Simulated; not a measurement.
In(F)2(Cl)(SH2) (ClF2H2InS), SMILES S.[F][In]([Cl])[F] (of its parts, which are bonded in the computed structure), neutral, multiplicity 1. Atoms are numbered in the order given.

```xyz
7

In     0.3613     0.0931    -0.1217
F      0.7633     1.7285     0.8881
F      1.4555    -1.4262     0.4706
Cl    -0.5984     0.1617    -2.2327
S     -1.3211    -0.5460     1.9091
H     -0.3028    -1.3838     2.2298
H     -0.7229     0.5275     2.4846
```

Geometry: PBE0-D3(BJ)/def2-SVP. The structure was generated by enumeration; whether it is a known compound was not checked. The def2 effective core potentials stand for the cores of In; spin–orbit coupling is left out.

Two levels are set side by side: PBE-D3(BJ)/def2-SVP and PBE0-D3(BJ)/def2-SVP. Each level has its own optimised geometry; the coordinates shown are those of the second. Differences are taken from unrounded values.

```json
[
 {"quantity": "mean bond length (Å)", "PBE0-D3(BJ)": "1.946", "PBE-D3(BJ)": "1.968", "PBE-D3(BJ) minus PBE0-D3(BJ)": "0.023"},
 {"quantity": "bond In1–F2 (Å)", "PBE0-D3(BJ)": "1.964", "PBE-D3(BJ)": "1.991", "PBE-D3(BJ) minus PBE0-D3(BJ)": "0.028"},
 {"quantity": "bond In1–F3 (Å)", "PBE0-D3(BJ)": "1.964", "PBE-D3(BJ)": "1.991", "PBE-D3(BJ) minus PBE0-D3(BJ)": "0.028"},
 {"quantity": "bond In1–Cl4 (Å)", "PBE0-D3(BJ)": "2.320", "PBE-D3(BJ)": "2.339", "PBE-D3(BJ) minus PBE0-D3(BJ)": "0.019"},
 {"quantity": "bond In1–S5 (Å)", "PBE0-D3(BJ)": "2.713", "PBE-D3(BJ)": "2.742", "PBE-D3(BJ) minus PBE0-D3(BJ)": "0.029"},
 {"quantity": "bond S5–H6 (Å)", "PBE0-D3(BJ)": "1.357", "PBE-D3(BJ)": "1.373", "PBE-D3(BJ) minus PBE0-D3(BJ)": "0.016"},
 {"quantity": "bond S5–H7 (Å)", "PBE0-D3(BJ)": "1.357", "PBE-D3(BJ)": "1.373", "PBE-D3(BJ) minus PBE0-D3(BJ)": "0.016"}
]
```

Exact exchange shortens and stiffens bonds; PBE has none. Differences between two approximate levels are no errors against the true value.
